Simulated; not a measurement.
Consider the ligand exchange at the Si–C bond: `[SiH3]C[SiH2][SbH2]` + NH₃ → `N[SiH2][SbH2]` + `C[SiH3]`.

Calculated with an electronic-structure code (gas phase, PBE0-D4/def2-TZVP geometries, no zero-point term in ΔE). CCSD(T)/CBS is the MP2 limit (def2-TZVPP, def2-QZVPP) plus CCSD(T) − MP2 in def2-TZVPP, frozen cores. This one scheme is used for every species. Functionals use def2-TZVPP. B3LYP here is the variant with VWN-RPA as its local correlation; programs differ in this. HSE06 is defined as in plane-wave codes. Elements past krypton have def2 core potentials. For Sb outer-core shells are correlated without core-valence functions, which leaves a few kJ/mol of doubt a bond. Each species was taken in one conformer, which may not be the lowest.

`[SiH3]C[SiH2][SbH2]`:

Cartesian coordinates in Å:
```
Si -0.112 -1.390 -1.285
C -0.621 0.400 -1.090
Si 0.178 1.263 0.373
Sb -0.345 -0.002 2.559
H -0.576 -2.173 -0.107
H -0.704 -1.991 -2.511
H 1.369 -1.502 -1.368
H -1.710 0.444 -0.977
H -0.368 0.951 -2.003
H 1.645 1.368 0.149
H -0.367 2.641 0.526
H 0.659 1.074 3.428
H 0.952 -1.084 2.307
```

NH₃:

```xyz
4

N    -0.189   -0.035   -0.206
H     0.016    0.944   -0.045
H    -0.516   -0.418    0.672
H     0.689   -0.491   -0.421
```

`N[SiH2][SbH2]`:

```xyz
9

N    -0.721   -1.388   -0.444
Si   -0.663    0.237    0.126
Sb    1.650    0.566    1.211
H    -0.044   -1.708   -1.117
H    -1.613   -1.834   -0.589
H    -1.731    0.370    1.152
H    -0.904    1.292   -0.904
H     2.387    0.226   -0.297
H     1.637    2.239    0.862
```

`C[SiH3]`:

Z-matrix (Å, degrees):
```
C
Si 1 1.871
H 1 1.092 2 110.8
H 1 1.092 2 110.8 3 -120.0
H 1 1.092 2 110.8 3 120.0
H 2 1.488 1 110.7 3 -179.9
H 2 1.488 1 110.7 3 -59.9
H 2 1.488 1 110.7 3 60.1
```

| level | ΔE (kJ/mol) | difference from CCSD(T)/CBS |
| --- | --- | --- |
| LDA (SPW92) | -33.7 | -1.5 |
| PBE-D4 | -29.5 | 2.7 |
| revPBE-D4 | -27.9 | 4.3 |
| BLYP-D4 | -36.0 | -3.8 |
| r2SCAN-D4 | -36.2 | -4.0 |
| B97M-V | -37.8 | -5.6 |
| PBE0-D4 | -30.7 | 1.5 |
| B3LYP-D4 | -37.2 | -5.0 |
| r2SCAN0-D4 | -36.1 | -3.9 |
| HSE06-D4 | -30.8 | 1.4 |
| BHLYP-D4 | -38.4 | -6.2 |
| CAM-B3LYP-D4 | -41.9 | -9.7 |
| ωB97X-V | -36.9 | -4.7 |
| ωB97M-V | -35.9 | -3.7 |
| B2PLYP | -43.2 | -11.0 |
| PBE-QIDH | -34.9 | -2.7 |
| PBE | -36.7 | -4.5 |
| revPBE | -39.0 | -6.8 |
| BLYP | -49.6 | -17.4 |
| r2SCAN | -38.3 | -6.1 |
| PBE0 | -37.4 | -5.2 |
| r2SCANh | -38.4 | -6.2 |
| r2SCAN0 | -38.7 | -6.5 |
| BHLYP | -50.3 | -18.1 |
| CAM-B3LYP | -49.3 | -17.1 |
| LC-ωPBE | -39.6 | -7.4 |
| RPA@PBE/def2-TZVPP | -31.9 | 0.3 |
| MP2/def2-SVP | -32.8 | -0.6 |
| CCSD(T)/def2-SVP | -32.5 | -0.3 |
| HF/def2-TZVPP | -55.2 | -23.0 |
| MP2/def2-TZVPP | -32.0 | 0.2 |
| SCS-MP2/def2-TZVPP | -36.8 | -4.6 |
| CCSD/def2-TZVPP | -36.1 | -3.9 |
| CCSD(T)/def2-TZVPP | -32.6 | -0.4 |
| HF/def2-QZVPP | -55.7 | -23.5 |
| MP2/def2-QZVPP | -31.9 | 0.3 |
| SCS-MP2/def2-QZVPP | -36.9 | -4.7 |
| HF/CBS(def2) | -55.7 | -23.5 |
| MP2/CBS(def2) | -31.5 | 0.7 |
| CCSD/CBS(def2) | -35.7 | -3.5 |
| CCSD(T)/CBS | -32.2 | 0 |

Largest T1 diagnostic among the species: 0.013.

Leaving LDA and LC-ωPBE aside and taking each functional with its dispersion term where it has one, the values spread over 15.3 kJ/mol, from B2PLYP to revPBE-D4. LDA lies +3.0 kJ/mol from PBE without D4. The D4 term adds +11.7 kJ/mol with B3LYP and +6.7 kJ/mol with PBE0; it sums over pairs of atoms, weighted by their polarisabilities, and B3LYP, whose exchange is more repulsive, gets the larger term.

CCSD(T)/CBS has its own doubt, a few kJ/mol and more with outer-core shells, so smaller differences from it don't rank the levels.

Wall times of runs on species here (4 to 13 atoms): BLYP-D4/def2-TZVPP single point (4 runs), 0.46 to 3.8 s each on 2 to 4 threads; PBE0-D4/def2-TZVPP single point (4 runs), 0.46 to 6 s each on 2 to 4 threads; CAM-B3LYP-D4/def2-TZVPP single point (4 runs), 0.56 to 6.5 s each on 2 to 4 threads; wB97X-V/def2-TZVPP single point (4 runs), 1.9 to 13 s each on 2 to 4 threads; CCSD(T)/def2-QZVPP single point, 10 s on 2 threads; PBE0-D4/def2-TZVP vibrational analysis (4 runs), 7.5 s to 4.7 min each on 2 to 4 threads. They ran on various AMD EPYC and Arm Neoverse processors. The hosts were shared, so the times are rough. The program was a development build.
